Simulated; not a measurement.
An input meant for `Oc1cc2c3ccccc3c3c4ccccc4c4ccccc4c3c2c2ccccc12` (charge 0, singlet).

```yaml
crystal:
  periodic: [false, false, false]
  atoms:
    - {symbol: O, position_ang: [4.743644, -2.160099, 1.637208]}
    - {symbol: C, position_ang: [3.556486, -1.662371, 1.198245]}
    - {symbol: C, position_ang: [2.332979, -2.140424, 1.625597]}
    - {symbol: C, position_ang: [1.103177, -1.551837, 1.200102]}
    - {symbol: C, position_ang: [-0.179298, -2.082425, 1.644359]}
    - {symbol: C, position_ang: [-0.270208, -3.094294, 2.634837]}
    - {symbol: C, position_ang: [-1.494834, -3.600243, 3.058821]}
    - {symbol: C, position_ang: [-2.686916, -3.075230, 2.518743]}
    - {symbol: C, position_ang: [-2.629790, -2.087923, 1.540367]}
    - {symbol: C, position_ang: [-1.389786, -1.585022, 1.051571]}
    - {symbol: C, position_ang: [-1.327646, -0.467890, 0.121706]}
    - {symbol: C, position_ang: [-2.450651, -0.027357, -0.703375]}
    - {symbol: C, position_ang: [-3.456209, -0.931791, -1.144773]}
    - {symbol: C, position_ang: [-4.474501, -0.528732, -2.006117]}
    - {symbol: C, position_ang: [-4.522702, 0.801930, -2.467383]}
    - {symbol: C, position_ang: [-3.524125, 1.695892, -2.087472]}
    - {symbol: C, position_ang: [-2.473373, 1.308797, -1.220388]}
    - {symbol: h, position_ang: [-1.405119, 2.225188, -0.837725]}
    - {symbol: C, position_ang: [-1.515647, 3.628732, -1.004863]}
    - {symbol: C, position_ang: [-0.499641, 4.490575, -0.600378]}
    - {symbol: C, position_ang: [0.656642, 3.965868, 0.014469]}
    - {symbol: C, position_ang: [0.792289, 2.591503, 0.181831]}
    - {symbol: C, position_ang: [-0.211933, 1.686686, -0.261329]}
    - {symbol: C, position_ang: [-0.117631, 0.254231, 0.026076]}
    - {symbol: C, position_ang: [1.130228, -0.422772, 0.338097]}
    - {symbol: C, position_ang: [2.396224, -0.065769, -0.288655]}
    - {symbol: C, position_ang: [2.484138, 0.768048, -1.442059]}
    - {symbol: C, position_ang: [3.706577, 1.092256, -2.016897]}
    - {symbol: C, position_ang: [4.914271, 0.595552, -1.470732]}
    - {symbol: C, position_ang: [4.867129, -0.277319, -0.392431]}
    - {symbol: C, position_ang: [3.622071, -0.643938, 0.186123]}
    - {symbol: H, position_ang: [4.562500, -2.854468, 2.297474]}
    - {symbol: H, position_ang: [2.321488, -2.995435, 2.317510]}
    - {symbol: H, position_ang: [0.646452, -3.480706, 3.100191]}
    - {symbol: H, position_ang: [-1.529321, -4.382453, 3.832127]}
    - {symbol: H, position_ang: [-3.664218, -3.424498, 2.885069]}
    - {symbol: H, position_ang: [-3.566880, -1.646017, 1.179742]}
    - {symbol: H, position_ang: [-3.396010, -1.987277, -0.849336]}
    - {symbol: H, position_ang: [-5.222986, -1.261187, -2.344749]}
    - {symbol: H, position_ang: [-5.321941, 1.125876, -3.151027]}
    - {symbol: H, position_ang: [-3.533932, 2.715759, -2.497229]}
    - {symbol: H, position_ang: [-2.436844, 4.050579, -1.431170]}
    - {symbol: H, position_ang: [-0.614503, 5.577217, -0.731671]}
    - {symbol: H, position_ang: [1.444926, 4.640544, 0.381310]}
    - {symbol: H, position_ang: [1.678828, 2.195486, 0.693729]}
    - {symbol: H, position_ang: [1.562968, 1.149090, -1.899575]}
    - {symbol: H, position_ang: [3.729785, 1.732179, -2.912159]}
    - {symbol: H, position_ang: [5.880471, 0.870820, -1.920066]}
    - {symbol: H, position_ang: [5.783370, -0.725331, 0.016274]}
basis:
  gaussian: {orbitals: x2c-TZVPPall, fitting: {mean_field: def2-universal-jkfit}, final_grid: {core_spheres: 5, valence_spheres: 4, degree: 11}}
hamiltonian: {xc: {name: PBE0}, dispersion: d3bj}
```

```sh
$ dft run in.yaml --threads 2 --pin off --events-out ev --progress --plain --max-ram 32768MiB --backend cuda --devices 0, --max-vram 18GiB
```

Shortened log:

```
Error: YAML parse error: error: line 21 column 16: `h` is not an element symbol (H … Og, case-exact)
19 |     - {symbol: C, position_ang: [-3.524125, 1.695892, -2.087472]}
20 |     - {symbol: C, position_ang: [-2.473373, 1.308797, -1.220388]}
21 |     - {symbol: h, position_ang: [-1.405119, 2.225188, -0.837725]}
22 |     - {symbol: C, position_ang: [-1.515647, 3.628732, -1.004863]}
23 |     - {symbol: C, position_ang: [-0.499641, 4.490575, -0.600378]}
```

In this input an element symbol is wrong. The input was rejected before any iteration.

Time and hardware: the run behind this (49 atoms in its input) lasted 0.05 s of wall time on one NVIDIA H100 GPU, with 2 threads of AMD EPYC 7R13. The host and GPU were shared, so the time is rough. The program was a development build.
